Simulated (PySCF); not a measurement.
Quadrupole couplings in `InChI=1S/AsBH7P/c1-2-3/h2-3H2,1H3`

Cartesian coordinates in Å; atom numbers follow the order of the lines, from 1:
```xyz
10

P     1.6977    0.7508    0.5957
B     0.4313   -0.6274   -0.0421
As   -1.4193    0.0247    0.5746
H     2.8746   -0.0087    0.3257
H     1.8014    1.5263   -0.6003
H     0.2894   -0.7973   -1.2391
H     0.5407   -1.6550    0.6072
H    -2.6352   -0.7974    0.2197
H    -1.8961    1.3806    0.1130
H    -1.6324    0.1835    2.0584
```

Method: field gradients with picture change at PBE0/pcJ-1 (dyall-v2z on As, pcJ-1 with s functions decontracted on P), two-component X2C with spin–orbit coupling (screened-nuclear two-electron part), no solvent, finite nuclei, structure from PBE0-D3(BJ)/def2-SVP; PySCF 2.14 with density-fitted X2C routines.

Quadrupole moments (barn): 75As 0.314, 11B 0.04059.

(1) Give Vzz, the asymmetry η and eQq/h.

(2) Where would the pure NQR of 75As at As3 lie?

(3) What do the heavy atoms' gradients become without picture change, and without relativity?

Answers

(1) 
```csv
nucleus,atoms,Vzz (au),η,eQq/h (MHz)
75As,As3,-1.962,0.04,-144.8
11B,B2,0.243,0.38,2.32
```

(2) I = 3/2: ν = ½|eQq/h|(1 + η²/3)^½ = 72 MHz, an estimate for the free molecule; solids mostly lie some per cent lower.

(3) 
```tsv
atoms	with picture change	without	non-relativistic
As3	-1.962	-2.024	-1.922
```

Vzz in au. Without picture change the untransformed operator acts on decoupled orbitals, whose amplitude near the nucleus is too large.

Of two timed runs behind this (inputs of 10 atoms), the shorter took 21 s of wall time and the longer 66 s, on one thread of Arm Neoverse V2. The hosts were shared with other jobs.
